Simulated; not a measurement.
Results at the PBE0-D4/def2-TZVP geometry: LUMO energy (PBE/def2-TZVPP) -1.51 eV; HOMO–LUMO gap (PBE0/def2-TZVPP) 7.47 eV; HOMO energy (ωB97M-V/def2-TZVPP) -10.22 eV.

Each molecule was computed in one conformer, which needn't be the lowest.

(1) Which molecule gave them?
A. `C[SiH2][CH2][GeH3]`
B. `C=C[SiH2]N[SiH](Cl)Cl`
C. `C[SiH2][O][GeH2][CH3]`
D. `C=CN([SiH2]Cl)[SiH2]Cl`

Answers

(1) B. The others give `C[SiH2][O][GeH2][CH3]`: -0.48, 8.45, -10.32; `C[SiH2][CH2][GeH3]`: -0.14, 9.06, -10.58; `C=CN([SiH2]Cl)[SiH2]Cl`: -1.18, 6.72, -9.17.

Wall-clock time of a run on species here: PBE0-D4/def2-TZVP vibrational analysis, 1.9 min. It ran on one NVIDIA H100 GPU, with 3 threads (processor not recorded). Shared GPU; development build.
